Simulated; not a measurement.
Results of a calculation; reference values are marked as such.
U63+, 29 electrons, occupied as [Ar] 3d10 4s1.

Code: a radial shooting solver on a logarithmic mesh with Libxc functionals. Model: Dirac Kohn-Sham, relativistic LDA (MacDonald-Vosko exchange, VWN5 correlation), spin-unpolarised, spherical densities, finite nucleus; Fermi nuclear charge, rms radius 5.8571 fm.

Energy parts (eV):
part                       energy
total                  -666886.29
kinetic                 827795.18
electron-nucleus      -1590746.70
Hartree                 102729.42
exchange-correlation     -6664.19

Orbitals (lengths in bohr, moments of r in powers of bohr):
orbital,occ.,eigenvalue (eV),<r^2>,<1/r>
1s1/2,2,-118750.2,0.0002647,121.7
2s1/2,2,-25366.79,0.003876,30.87
2p1/2,2,-24655.55,0.002666,30.83
2p3/2,4,-20866.21,0.003814,22.78
3s1/2,2,-9112.375,0.02414,11.50
3p1/2,2,-8795.686,0.02155,11.41
3p3/2,4,-7878.636,0.02699,9.278
3d3/2,4,-7388.692,0.02000,9.160
3d5/2,6,-7197.392,0.02142,8.727
4s1/2,1,-4564.428,0.09121,5.652

The highest occupied level is 4s1/2 at -4564.4 eV. Summed over all electrons, <r^2> = 0.5279 bohr^2, which gives a Langevin (diamagnetic) susceptibility term of -0.418 x 10^-6 cm^3/mol. The electron density at the nucleus is 6e+06 e/bohr^3.

Timing: the run behind this needed 0.08 s of wall time on one thread (processor not recorded).
